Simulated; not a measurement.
`O=CBO[SiH3]` + H₂ → `BO[SiH3]` + `C=O` at 700 K and 1 bar (hydrogenolysis of a B–C bond).

Program: an electronic-structure code. Geometries: PBE0-D4/def2-TZVP. ΔE: electronic, gas phase. CCSD(T)/CBS adds triple-zeta CCSD(T) − MP2 to the extrapolated MP2 energy (def2 sets, frozen cores). This one scheme is used for every species. Each species was taken in one conformer, which may not be the lowest.

```csv
species,CCSD(T)/CBS energy (Eh),H − E (kJ/mol),S (J/(mol·K))
`O=CBO[SiH3]`,-505.32779,237.4,444.1
H₂,-1.17544,46.8,155.3
`BO[SiH3]`,-392.11480,190.5,377.2
`C=O`,-114.39408,97.4,254.3
```

H − E and S are ideal-gas, rigid-rotor, harmonic terms from PBE0-D4/def2-TZVP, for one conformer and one mirror image of each species. For small species the MP2-based limit differs from directly extrapolated CCSD(T) by up to some mEh (0.8 for H₂); such offsets cancel only in part. 1 Eh = 2625.50 kJ/mol, R = 8.31446 J/(mol·K).

**Question.** By hand: ΔE, ΔH, ΔS and ΔG.

**Answer.** ΔE = (-392.11480) + (-114.39408) − (-505.32779) − (-1.17544) = -0.00565 Eh = -14.8 kJ/mol. Δ(H − E) = 190.5 + 97.4 − 237.4 − 46.8 = 3.7, so ΔH = -11.1 kJ/mol. ΔS = 377.2 + 254.3 − 444.1 − 155.3 = 32.1 J/(mol·K). ΔG = -11.1 − 700 × (32.1)/1000 = -33.6 kJ/mol.

**Question.** By hand: the equilibrium constant, and the temperature at which ΔG would vanish if ΔH and ΔS stayed fixed.

**Answer.** log₁₀ K = −ΔG/(RT ln 10) = 2.5. ΔH and −TΔS have one sign here, so there is no such temperature.

TΔS isn't small against ΔH here. A doubt of 5 kJ/mol in ΔE shifts log₁₀ K by 0.4 here. Other conformers and mirror images would add mixing entropy, several J/(mol·K) or more a flexible species. These are equilibria of isolated gas molecules and say nothing of rates. Largest T1 diagnostic: 0.015 (customary marks: 0.02 for closed shells, 0.045 for open ones).

Wall times of runs on species here (2 to 10 atoms): PBE0-D4/def2-TZVP relaxation (4 runs), 0.15 to 24 s each; PBE0-D4/def2-TZVP vibrational analysis (4 runs), 0.15 s to 1.9 min each. They ran on 2 to 4 threads of Arm Neoverse V2 (where recorded). Some hosts were shared, so the times are rough. The program was a development build.
